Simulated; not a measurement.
Task: Charge is removed step by step from the 4p3/2 level of Cm39+, starting from [Ar] 3d10 4s2 4p(1/2: 2, 3/2: 4) 4d10 4f11. Method: Dirac Kohn-Sham, PBE, spin-unpolarised, spherical densities, finite nucleus; open shells fill j = l - 1/2 first; Fermi nuclear charge, rms radius 5.8153 fm; computed with a radial shooting solver on a logarithmic mesh with Libxc functionals. At the starting occupation the eigenvalue is -2458.1 eV. Estimate the energy to remove one whole electron from this level, the eigenvalue at the end, and how far E(n) bends from a straight line.

Result: Delta-SCF 2492.2 eV; final eigenvalue -2526.3 eV; the deviation from the straight line is -8.532 eV at 0.5 electron removed, the largest on the grid computed. Slater's transition state (half an electron removed) gives 2492.1 eV. Integrating minus the eigenvalue over the occupation (Janak's theorem) gives 2492.2 eV. The mean slope of the eigenvalue, de/dn, is 68.3 eV per electron.

Run times: 11 timed runs behind this took 0.12 to 0.14 s of wall time each (median 0.13 s), on one thread of Intel Xeon Platinum 8488C. The hosts were shared with other jobs, which can slow a run.
